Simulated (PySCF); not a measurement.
Input for PySCF:
```python
from pyscf import gto, scf, dft

mol = gto.Mole()
mol.atom = '''
    Se    0.00136488    0.00124916    0.68646471
    Cl    1.87330865    2.26602336   -1.79266937
    Cl   -1.04406340   -1.26195537   -0.68209743
'''
mol.basis = '3-21g'
mol.verbose = 4
mol.build()

mf = dft.RKS(mol)
mf.xc = 'b3lyp'
mf.kernel()
mo_i, mo_e, stable_i, stable_e = mf.stability(internal=True, external=True, return_status=True, nroots=6, tol=1e-6)
print('internally stable:', stable_i, ' externally stable:', stable_e)
if not stable_e:
    umf = mf.to_uhf() if not hasattr(mf, 'xc') else mf.to_uks()
    umf.scf_summary = {}
    umf.kernel(umf.make_rdm1(mo_e, umf.mo_occ))
```

### Question
One Se–Cl bond is stretched to 1.8 times its length. Predict the total energy of the first, spin-restricted solution from PySCF with B3LYP/3-21G.

### Answer
-3306.0925 Eh. This solution is unstable towards breaking spin symmetry: the unrestricted one that the input then converges lies lower, at -3306.1173 Eh.

### Question
Predict the dipole moment of the spin-restricted solution from B3LYP/3-21G.

### Answer
4.40 D

### Question
Predict the number of basis functions from B3LYP/3-21G.

### Answer
48

### Question
What HOMO energy does spin-restricted B3LYP/3-21G give?

### Answer
-7.75 eV

### Question
Predict the nuclear repulsion energy from B3LYP/3-21G.

### Answer
255.2349 Eh

### Question
What Mulliken (on the basis functions themselves) charges in atom order does spin-restricted B3LYP/3-21G give?

### Answer
Se1 0.36, Cl2 -0.25, Cl3 -0.12
